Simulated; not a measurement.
Isolated molecules relaxed with PBE0-D4/def2-TZVP; ΔE leaves out vibrations. CBS: MP2 limit from def2 TZ/QZ plus the TZ coupled-cluster correction, frozen cores. Functionals use def2-TZVPP. Elements past krypton have def2 core potentials. For Cd outer-core shells are correlated without core-valence functions, which leaves a few kJ/mol of doubt a bond. Each species was taken in one conformer, which may not be the lowest.

`[CH3][Cd][O]C(C)(C)C` + `CC(C)(C)O[Si]O` → `CC(C)(C)O[Si]OC(C)(C)C` + `[CH3][Cd][OH]`  (substitution at a C–O bond)

`[CH3][Cd][O]C(C)(C)C`:

Cartesian coordinates in Å:
```
C 1.619 3.411 -1.278
Cd 0.518 1.919 -0.320
O -0.603 0.623 0.676
C -0.544 -0.764 0.470
C -1.559 -1.389 1.423
C 0.853 -1.294 0.786
C -0.912 -1.107 -0.971
H 1.982 3.044 -2.239
H 0.992 4.286 -1.448
H 2.472 3.699 -0.664
H -1.581 -2.478 1.329
H -1.306 -1.131 2.453
H -2.556 -0.998 1.210
H 1.135 -1.015 1.804
H 0.910 -2.382 0.694
H 1.589 -0.864 0.097
H -1.894 -0.695 -1.213
H -0.936 -2.187 -1.143
H -0.179 -0.679 -1.665
```

`CC(C)(C)O[Si]O`:

```xyz
17

C    -1.601    0.108   -0.213
C    -0.084    0.009   -0.274
C     0.337   -1.263   -0.993
C     0.501    1.232   -0.962
O     0.493   -0.045    1.032
Si   -0.183   -0.020    2.541
O     1.195   -0.121    3.440
H    -2.012    0.148   -1.224
H    -2.033   -0.757    0.296
H    -1.917    1.009    0.318
H     1.426   -1.346   -1.007
H    -0.025   -1.263   -2.023
H    -0.069   -2.140   -0.484
H     1.591    1.172   -0.975
H     0.144    1.305   -1.991
H     0.213    2.142   -0.431
H     2.023   -0.169    2.950
```

`CC(C)(C)O[Si]OC(C)(C)C`:

```xyz
29

C     1.234   -0.266   -2.108
C     0.028    0.649   -2.258
C    -0.252    0.926   -3.725
C     0.231    1.951   -1.498
O    -1.138   -0.016   -1.755
Si   -1.701   -0.648   -0.360
O    -0.442   -0.381    0.683
C    -0.275   -0.703    2.063
C     0.229    0.560    2.744
C     0.768   -1.807    2.143
C    -1.581   -1.159    2.698
H     2.119    0.201   -2.545
H     1.055   -1.212   -2.623
H     1.430   -0.471   -1.055
H     0.595    1.437   -4.190
H    -1.138    1.555   -3.830
H    -0.430   -0.009   -4.260
H     1.079    2.502   -1.910
H    -0.659    2.579   -1.582
H     0.422    1.753   -0.443
H     0.423    0.378    3.803
H    -0.511    1.359    2.659
H     1.156    0.898    2.274
H     0.411   -2.706    1.636
H     1.696   -1.486    1.664
H     0.985   -2.061    3.183
H    -1.960   -2.066    2.221
H    -2.349   -0.386    2.613
H    -1.425   -1.371    3.758
```

`[CH3][Cd][OH]`:

```xyz
7

C    -0.208   -0.175    1.337
Cd    0.036    0.200   -0.700
O     0.194    0.657   -2.615
H     0.327    0.574    1.921
H     0.185   -1.163    1.583
H    -1.266   -0.141    1.598
H     0.731    0.047   -3.124
```

| level | ΔE (kcal/mol) |
| --- | --- |
| r2SCAN-D4 | 0.7 |
| r2SCANh | 1.4 |

Question: What does CCSD(T)/CBS give? (An estimate is asked.)

Answer: Computed: +0.4 kcal/mol. The listed levels differ from it by 0.3, 1.0 kcal/mol.

Largest T1 diagnostic among the species: 0.014.

At CCSD(T), def2-SVP lies +2.3 kcal/mol from the extrapolated value and def2-TZVPP +0.7 kcal/mol. Leaving LDA and LC-ωPBE aside and taking each functional with its dispersion term where it has one, the values, not all of them listed here, spread over 2.1 kcal/mol, from BLYP-D4 to PBE-QIDH.

CCSD(T)/CBS has its own doubt, a few kJ/mol and more with outer-core shells, so smaller differences from it don't rank the levels.

Wall-clock times of runs on species here (7 to 29 atoms): CCSD(T)/def2-SVP single point (4 runs), 2.9 to 16 s each on 2 to 4 threads, plus one NVIDIA H100 GPU for 3 of the runs; BLYP-D4/def2-TZVPP single point (4 runs), 1.1 to 14 s each on 2 to 4 threads, plus one NVIDIA H100 GPU for 3 of the runs; PBE0-D4/def2-TZVPP single point (4 runs), 1.2 to 13 s each on 2 to 4 threads, plus one NVIDIA H100 GPU for 3 of the runs; r2SCAN-D4/def2-TZVPP single point (4 runs), 2.5 to 18 s each on 2 to 4 threads, plus one NVIDIA H100 GPU for 3 of the runs; PBE0-D4/def2-TZVP relaxation (4 runs), 13 to 72 s each on 2 to 4 threads, plus one NVIDIA H100 GPU for 3 of the runs; CCSD(T)/def2-TZVPP single point (4 runs), 19 s to 7.5 min each on 2 to 4 threads, plus one NVIDIA H100 GPU for 3 of the runs. They ran on AMD EPYC 7R13 or Arm Neoverse V2. The hosts and some GPUs were shared with other jobs. The program was a development build.
